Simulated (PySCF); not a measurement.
## Tm(NC)3 at several levels of theory

Computed with PySCF 2.14.0 (density fitting, no spin-orbit coupling) at the geometry relaxed with B3LYP:

```xyz
7
Tm(NC)3 (singlet in the valence; each metal's 4f electrons, 12 of them, lie in its core potential, out of spins and levels)
Tm    0.0000    0.0000    0.0000
N     2.1711    0.0000    0.0000
C     3.3596    0.0000    0.0000
N    -1.0856    1.8802    0.0000
C    -1.6798    2.9095    0.0000
N    -1.0855   -1.8802    0.0000
C    -1.6798   -2.9095    0.0000
```

```
level                                                 basis    state  HOMO (eV)  gap (eV)  charge on Tm1 (e)  population of f-type functions on Tm1 (polarisation alone where 4f lies in the core)  dipole about the centre of mass (D)  largest force component (eV/Å)
B3LYP     Tm lcecp-1-SVP with ECP58, N def2-SVP, C def2-SVP  singlet      -8.55      4.67               1.28                                                                                  0.04                                 0.00                            0.01
 BP86                                              the same  singlet      -7.34      3.08               1.20                                                                                  0.04                                 0.00                            1.25
wB97X                                              the same  singlet     -11.44     10.06               1.37                                                                                  0.05                                 0.00                            0.37
M06-L                                              the same  singlet      -7.48      4.06               1.51                                                                                  0.04                                 0.00                            0.23
B3LYP  Tm lcecp-1-TZVP with ECP58, N def2-TZVP, C def2-TZVP  singlet      -8.74      4.84               1.85                                                                                  0.04                                 0.00                            1.05
```

In the lcecp rows the 4f levels are missing from HOMO and gap, and the state counts the valence alone.

Charges are Mulliken's, which hang on the basis. The relaxation used the grid (50, 194), these runs (75, 302) or, all-electron (x2c bases, spin-free X2C Hamiltonian), (99, 590).

Task: What does TPSS with Tm lcecp-1-SVP with ECP58, N def2-SVP, C def2-SVP give here?

Result: state singlet, HOMO (eV) -7.40, gap (eV) 3.32, charge on Tm1 (e) 1.31, population of f-type functions on Tm1 (polarisation alone where 4f lies in the core) 0.04, dipole about the centre of mass (D) 0.00, largest force component (eV/Å) 0.89. Time: 8.6 s on 2 threads of Arm Neoverse V1, with other jobs on the host, from an already converged density.

In the first row's basis the gap widens with exact exchange: 3.1 to 4.1 eV for BP86, TPSS, M06-L (none); 4.7 eV for B3LYP (a fixed share); 10.1 eV for wB97X (rising or full at long range).

An lcecp potential fixes the number of 4f electrons, so in runs with it no electron can move into or out of that shell.
